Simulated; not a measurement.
Ionisation ladder of thallium, from Tl LXXV to Tl LXXXI (ions without a valid solution omitted). Each ion is in the ground configuration listed by NIST, and IE = E(next ion) - E(this ion), with E = 0 for the bare nucleus. Calculated with a radial shooting solver on a logarithmic mesh with Libxc functionals: scalar-relativistic Kohn-Sham, SCAN, spin-polarised, spherical densities, finite nucleus; open shells are filled with parallel spins first (spin-orbit coupling, left out, can overturn this in heavy ions); meta-GGA in the generalised Kohn-Sham scheme; Fermi nuclear charge, rms radius 5.4759 fm.

species,configuration,E (hartree),"IE, Delta-SCF (eV)",-e(HOMO) (eV),HOMO,<r> HOMO (bohr),"IE, NIST (eV)",kind,error (eV)
Tl LXXV,[He] 2s2 2p3,-11318.5819,20918,20741,2p up,0.0601,20210,theory,+708.4
Tl LXXVI,[He] 2s2 2p2,-10549.8436,21286,21111,2p up,0.0598,22780,theory,-1494.1
Tl LXXVII,[He] 2s2 2p1,-9767.6004,21641,21472,2p up,0.0595,23250,theory,-1609.0
Tl LXXX,[He],-7201.2567,97177,96653,1s,0.0162,96783.2,theory,+394.3
Tl LXXXI,1s1,-3630.0501,98779,98250,1s up,0.0161,98592.1,theory,+186.6

Reference values: NIST Atomic Spectra Database (exp. = measured, semi-emp. = semi-empirical, theory = theoretical value adopted there). The ionisation energy per charge of the ion left behind rises most, in proportion, at Tl LXXX ([He]), from 281.05 to 1214.7 eV. Open shells are spherical and high-spin; term and fine-structure splittings are not resolved. Spin-orbit splitting is averaged out at the scalar-relativistic level.

Time and hardware: 6 timed runs behind this took 0.05 to 0.17 s of wall time each (median 0.08 s), on one thread (processor not recorded).
